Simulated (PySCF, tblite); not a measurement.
Calculations on `CP(C(C)C)C[SiH3]`, in the order of a workflow; each names the level of the geometry that it ran on. Settings lines and outputs come from a driver script.

Compound: C5H15PSi.
Atom-mapped SMILES: `[CH3:1][CH:2]([CH3:3])[P:4]([CH3:5])[CH2:6][SiH3:7]` (hydrogens: H8, H9, H10 on C1; H11 on C2; H12, H13, H14 on C3; H15, H16, H17 on C5; H18, H19 on C6; H20, H21, H22 on Si7)

Step 1: GFN2-xTB geometry optimisation, gas phase (tblite 0.8.0) (from a force-field or distance-geometry start)
```json
{"job": {"kind": "relax", "xc": "GFN2-xTB", "basis": "xTB"}, "charge": 0, "multiplicity": 1}
```
```
step      E/eV     max force
  0    -614.65783    1.455
  1    -614.72293    0.544
  2    -614.73892    0.217
...
 93    -614.77068    0.016
 94    -614.77072    0.022
 95    -614.77076    0.021
 96    -614.77079    0.011
 97    -614.77081    0.007
```

Energy lowered by 2.6 kcal/mol over 97 steps; largest atomic force 0.007 eV/Å at the end. «max force» is the largest atomic force in eV/Å.

Hardware: one thread, Intel Xeon Platinum 8488C (x86_64), shared host.

Step 2: GFN2-xTB harmonic vibrations, gas phase (tblite 0.8.0) (on the GFN2-xTB geometry)
```json
{"job": {"kind": "ir", "xc": "GFN2-xTB", "basis": "xTB"}, "charge": 0, "multiplicity": 1}
```
```
(table of modes left out)
```

60 modes from 24 to 3037 cm⁻¹ (unscaled, harmonic); zero-point energy 113.5 kcal/mol; all wavenumbers are real at this level.

Hardware: one thread of an Intel Xeon Platinum 8488C, no GPU, on a shared host.

Step 3: PBE0-D3(BJ)/def2-SVP geometry optimisation, gas phase (PySCF 2.14.0) (from the GFN2-xTB geometry)
```json
{"job": {"xc": "PBE0", "basis": "def2-SVP", "d3": "d3bj", "grid": 1, "shake": 0.01, "kind": "geom"}, "charge": 0, "multiplicity": 1}
```
```
step   0  E = -829.58322948  max force = 0.021685
step   1  E = -829.58904128  max force = 0.003783
step   2  E = -829.58921280  max force = 0.000869
step   3  E = -829.58924408  max force = 0.000567
step   4  E = -829.58926303  max force = 0.000485
step   5  E = -829.58928195  max force = 0.000554
step   6  E = -829.58929869  max force = 0.000653
step   7  E = -829.58930931  max force = 0.000478
step   8  E = -829.58931299  max force = 0.000283
optimisation converged
```

Final energy -829.58931 Eh after 8 steps; dipole 1.67 D. Energies in Eh; «max force» is the largest Cartesian gradient component in Eh/bohr.

On an Intel Xeon Platinum 8488C with one thread, no GPU, on a shared host, this took 2.5 min of wall time and 0.74 GiB of memory at its peak.

Step 4: TDDFT CAM-B3LYP/def2-SVPD, vertical, gas phase, core orbitals frozen in the response (PySCF 2.14.0, density-fitted response routines) (on the PBE0-D3(BJ)/def2-SVP geometry)
```json
{"job": {"kind": "uv", "xc": "CAM-B3LYP", "basis": "def2-SVPD", "ip": true, "dynamic": true}, "charge": 0, "multiplicity": 1}
```
```
...
Static polarisability (au): isotropic 117.417, principal 98.262 113.793 140.196
Singlet excitations
state   eV       nm        f      main configurations
  1   6.2809    197.4   0.07291   H->L 0.42, H->L+1 0.24, H->L+3 0.20
  2   6.3914    194.0   0.06876   H->L+1 0.36, H->L 0.31, H->L+2 0.23
  3   6.5978    187.9   0.07527   H->L+2 0.46, H->L 0.18, H->L+4 0.12
  4   7.0610    175.6   0.02498   H->L+3 0.24, H->L+5 0.23, H->L+1 0.22
  5   7.1433    173.6   0.13936   H->L+4 0.54, H->L+5 0.23, H->L+3 0.11
  6   7.4672    166.0   0.01148   H->L+5 0.49, H->L+3 0.31
  7   7.6150    162.8   0.01756   H->L+6 0.49, H->L+8 0.29
  8   7.6400    162.3   0.02551   H->L+8 0.44, H->L+6 0.17, H->L+9 0.15
  9   7.8497    157.9   0.00743   H->L+9 0.35, H->L+6 0.22, H->L+7 0.18
 10   8.0772    153.5   0.01121   H-1->L 0.70
Triplet excitations (Tamm-Dancoff, eV): 5.2922 5.4306 6.2819 6.9072
Vertical ionisation energy (delta-SCF) = 8.3585 eV
```

HOMO -7.73 eV, LUMO 1.18 eV; lowest singlet 6.28 eV; lowest triplet 5.29 eV (Tamm–Dancoff); mean polarisability 117.4 au.

Time: 3.1 min; peak memory 1.3 GiB. Hardware: an Intel Xeon Platinum 8488C with one thread, no GPU (shared host).

Geometry of the electronic-property runs (PBE0-D3(BJ)/def2-SVP):
```
atom  x, y, z in Å
C1    -2.3030    1.0314    0.0699
C2    -1.2474    0.0005   -0.3177
C3    -1.7500   -1.4156   -0.0611
P4     0.3360    0.3137    0.6373
C5     0.8363    1.9342   -0.1029
C6     1.5003   -0.8028   -0.2828
Si7    3.2876   -0.7270    0.3123
H8    -3.2551    0.8213   -0.4441
H9    -2.0055    2.0562   -0.1971
H10   -2.4983    1.0077    1.1547
H11   -1.0128    0.1119   -1.3934
H12   -1.9461   -1.5759    1.0117
H13   -1.0322   -2.1820   -0.3900
H14   -2.6923   -1.5959   -0.6035
H15    0.7888    1.9258   -1.2050
H16    1.8649    2.1754    0.2034
H17    0.1860    2.7354    0.2766
H18    1.1709   -1.8423   -0.1144
H19    1.4595   -0.6202   -1.3725
H20    3.3630   -1.0531    1.7684
H21    3.8789    0.6304    0.1004
H22    4.1167   -1.7147   -0.4462
```

 (This holds for the electronic-property runs.)

One conformer stands for the species.
